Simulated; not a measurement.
Reactions of CH₄BFO (`OCBF`).

Isolated molecules relaxed with PBE0-D4/def2-TZVP; ΔE leaves out vibrations. CCSD(T)/CBS adds triple-zeta CCSD(T) − MP2 to the extrapolated MP2 energy (def2 sets, frozen cores). Small cases extrapolate CCSD(T) itself. Functionals use def2-TZVPP. Triplets are unrestricted, without spin–orbit coupling. For Br, Se outer-core shells are correlated without core-valence functions, which leaves a few kJ/mol of doubt a bond. Scalar relativity is left out up to krypton. Each species was taken in one conformer, which may not be the lowest.

| reaction | r2SCAN-D4 (kJ/mol) | CCSD/CBS(def2) (kJ/mol) |
| --- | --- | --- |
| `OCBF` + H–F → `FBCF` + H₂O | 0 | 3 |
| `OCBF` + `C[SeH]` → `C[Se]BF` + CH₃OH | -72 | -70 |
| `OCBF` + `BO` → `BOBF` + CH₃OH | -114 | -121 |
| `OCBF` + NH₃ → `NCBF` + H₂O | -12 | -18 |
| `OCBF` → `[CH2]` (triplet) + `OBF` | 211 | 217 |
| `OCBF` + `C#C[SeH]` → `C#C[Se]BF` + CH₃OH | -67 | -65 |
| `OCBF` + HBr → `OCBBr` + H–F | 54 | 49 |

Give the CCSD(T)/CBS values in the same order. (An estimate is asked.)

Computed: 4, -73, -118, -18, 229, -68, 46 kJ/mol.

Largest T1 diagnostic: 0.014, for `BO`.

Extrapolated directly: `OCBF` → `[CH2]` (triplet) + `OBF`.

Wall-clock times of runs on species here (2 to 9 atoms): PBE0-D4/def2-TZVPP single point (17 runs), 0.15 to 4 s each; PBE0-D4/def2-TZVP vibrational analysis (16 runs), 0.8 s to 2.8 min each. They ran on 2 threads of various AMD EPYC, Arm Neoverse and Intel Xeon processors (where recorded). Some hosts were shared with other jobs. The program was a development build.
